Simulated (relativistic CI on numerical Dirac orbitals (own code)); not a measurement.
Calculated levels, Mc¹¹²⁺

Method of calculation: Dirac-Coulomb-Breit CI, orbitals from a KLI potential per configuration, model QED (radiative potential, 1s self-energy scaled to tabulated hydrogen-like ionisation energies up to Z = 110 and extrapolated), unscaled Slater integrals (own radial code, finite nucleus).

Configuration list (outside the closed core 1s2): 2s, 2p, 3s, 3p, 3d, 4s, 4p, 4d, 4f, 5s, 5p, 5d, 5f, 5g, 6s, 6p, 6d. Levels of other configurations are missing.

The lowest level is 2s ²S1/2, with 100 % of that term; Hund's rules for 2s give ²S with J = 1/2, in agreement.

```
No.  Configuration  Term    J   E (Ry)    %  Lifetime (s)  jj configuration (%)
  1             2s    ²S  1/2     0.00  100                            2s (100)
  2             2p   ²P°  1/2    17.39  100      2.35e-10           2p1/2 (100)
  3             2p   ²P°  3/2  1018.94  100      7.46e-16           2p3/2 (100)
  4             3s    ²S  1/2  2549.42  100      2.93e-16              3s (100)
  5             3p   ²P°  1/2  2552.47  100      1.40e-16           3p1/2 (100)
  6             3p   ²P°  3/2  2851.79  100      5.63e-16           3p3/2 (100)
  7             3d    ²D  3/2  2851.92  100      7.42e-17           3d3/2 (100)
  8             3d    ²D  5/2  2912.79  100      9.51e-17           3d5/2 (100)
  9             4s    ²S  1/2  3390.23  100      4.78e-16              4s (100)
 10             4p   ²P°  1/2  3391.24  100      2.56e-16           4p1/2 (100)
 11             4p   ²P°  3/2  3514.52  100      8.39e-16           4p3/2 (100)
 12             4d    ²D  3/2  3514.62  100      1.67e-16           4d3/2 (100)
 13             4f   ²F°  5/2  3540.61  100      3.90e-16           4f5/2 (100)
 14             4d    ²D  5/2  3540.68  100      2.17e-16           4d5/2 (100)
 15             4f   ²F°  7/2  3552.59  100      4.25e-16           4f7/2 (100)
 16             5s    ²S  1/2  3759.72  100      8.17e-16              5s (100)
 17             5p   ²P°  1/2  3760.18  100      4.58e-16           5p1/2 (100)
 18             5p   ²P°  3/2  3821.88  100      1.34e-15           5p3/2 (100)
 19             5d    ²D  3/2  3821.93  100      3.19e-16           5d3/2 (100)
 20             5f   ²F°  5/2  3835.26  100      7.35e-16           5f5/2 (100)
 21             5d    ²D  5/2  3835.30  100      4.16e-16           5d5/2 (100)
 22             5g    ²G  7/2  3841.43  100      1.34e-15           5g7/2 (100)
 23             5f   ²F°  7/2  3841.45  100      8.05e-16           5f7/2 (100)
 24             5g    ²G  9/2  3845.03  100      1.40e-15           5g9/2 (100)
 25             6s    ²S  1/2  3952.86  100      1.33e-15              6s (100)
 26             6p   ²P°  1/2  3953.10  100      7.58e-16           6p1/2 (100)
 27             6p   ²P°  3/2  3988.15  100      2.08e-15           6p3/2 (100)
 28             6d    ²D  3/2  3988.18  100      5.46e-16           6d3/2 (100)
 29             6d    ²D  5/2  3995.90  100      7.10e-16           6d5/2 (100)
```

Energies count from the lowest computed level; ° marks odd parity; lifetimes are radiative, by E1, M1, E2, M2 decay to levels of this space only. Filled j subshells are mostly left out of the jj labels.

The mean weight of the leading LS term, summed over parents, in these 29 levels is 100 %, and that of the leading jj configuration (from the same eigenvectors) 100 %.

At this charge energies of transitions that change n are usually good to better than 1 %, and those within a shell (Δn = 0) to a few per cent.

The calculation behind this took 2.4 s (wall time) on one thread (processor not recorded).
